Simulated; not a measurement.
`FC(F)(F)COB(Cl)Cl` + silanol → `[SiH3]OB(Cl)Cl` + `OCC(F)(F)F`  (ligand exchange at a B–O bond)

Isolated molecules relaxed with PBE0-D4/def2-TZVP; ΔE leaves out vibrations. CBS: MP2 limit from def2 TZ/QZ plus the TZ coupled-cluster correction, frozen cores. DFT in def2-TZVPP. HSE06 is defined as in plane-wave codes. Each species was taken in one conformer, which may not be the lowest.

Problem. Is it downhill or uphill in electronic energy at CCSD(T)/CBS, and by how much? (Estimate.)

Solution. The calculation gave: Downhill: ΔE = -2.6 kcal/mol.

Problem. What do these levels give: r2SCAN-D4, r2SCAN0-D4, HSE06-D4, PBE-QIDH, CAM-B3LYP, RPA@PBE/def2-TZVPP, HF/def2-SVP, MP2/def2-TZVPP, SCS-MP2/def2-TZVPP, MP2/def2-QZVPP, SCS-MP2/def2-QZVPP, MP2/CBS(def2)? (An estimate is asked.)

Solution. The calculation gave: r2SCAN-D4 -2.5, r2SCAN0-D4 -2.7, HSE06-D4 -2.6, PBE-QIDH -2.7, CAM-B3LYP -2.8, RPA@PBE/def2-TZVPP -2.2, HF/def2-SVP -5.0, MP2/def2-TZVPP -2.0, SCS-MP2/def2-TZVPP -2.4, MP2/def2-QZVPP -2.2, SCS-MP2/def2-QZVPP -2.6, MP2/CBS(def2) -2.3 kcal/mol.

Problem. What do rigid-rotor, harmonic-oscillator terms from PBE0-D4/def2-TZVP frequencies (298.15 K, 1 bar) make of the CCSD(T)/CBS value? (Best estimate.)

Solution. Computed: ΔZPE = +0.6 kcal/mol, ΔH = -2.1 kcal/mol, ΔS = 6 J/(mol·K), ΔG = -2.6 kcal/mol. Modes under 50 cm⁻¹ make the entropy rough.

Largest T1 diagnostic among the species: 0.012.

Leaving LDA and LC-ωPBE aside and taking each functional with its dispersion term where it has one, the values, not all of them listed here, spread over 1.2 kcal/mol, from BHLYP-D4 to revPBE-D4. LDA lies +0.9 kcal/mol from PBE without D4. In def2-TZVPP, CCSD(T) changes the Hartree–Fock value by +1.9 kcal/mol (the triples alone add +0.3 kcal/mol) and MP2 changes it by +2.2 kcal/mol.

Wall-clock times of runs on species here (6 to 11 atoms): revPBE-D4/def2-TZVPP single point (4 runs), 0.6 to 13 s each on 2 to 4 threads, plus one NVIDIA H100 GPU for one of the runs; PBE0-D4/def2-TZVP vibrational analysis (4 runs), 22 s to 2.2 min each on 2 to 4 threads, plus one NVIDIA H100 GPU for one of the runs. They ran on various AMD EPYC and Arm Neoverse processors (where recorded). Some hosts and some GPUs were shared, so the times are rough. The program was a development build.
